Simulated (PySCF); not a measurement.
**Polarisability and C₆ of At²⁺ (astatine, charge +2)**

[Xe] 4f14 5d10 6s2 6p3, high-spin 4S determinant. Calculation: PySCF 2.14, in aug-cc-pVQZ-PP with one added diffuse shell each of s, p, d, f, g type with ECP60MDF (8s8p6d4f3g, 117 functions); scalar relativity through the core potential. Coupled (time-dependent) response in atomic units; α is the mean over directions.

```tsv
method	mean α (bohr³)	C₆ (like pair)	S(−4)
TPSSh	15.89	129.9	43.62
```

S(−4) is the Cauchy moment in α(ω) = α(0) + S(−4) ω² + …

α(iu) at TPSSh:

| u (hartree) | α(iu) (bohr³) |
| --- | --- |
| 0 | 15.89 |
| 0.0500 | 15.78 |
| 0.100 | 15.47 |
| 0.200 | 14.35 |
| 0.300 | 12.85 |
| 0.500 | 9.824 |
| 0.750 | 7.004 |
| 1.00 | 5.207 |
| 1.50 | 3.264 |
| 2.00 | 2.289 |
| 3.00 | 1.335 |
| 5.00 | 0.6162 |

A single London oscillator, α(iu) = α/(1 + u²/ω²), gives C₆ = (3/4) ω α². Matching the computed C₆ needs ω = 4 × 129.9 / (3 × 15.89²) = 0.686 hartree.

For an ion, C₆ is the dispersion term alone; charge-induced terms of lower order in 1/R come first.

Energies and moments cover only the electrons outside the core potential. Spin-orbit coupling, which splits the p, d and f shells strongly at this Z, is absent. Spin-orbit coupling is strong in this species (close to jj coupling), so the high-spin LS determinant is a model state, not a physical level.
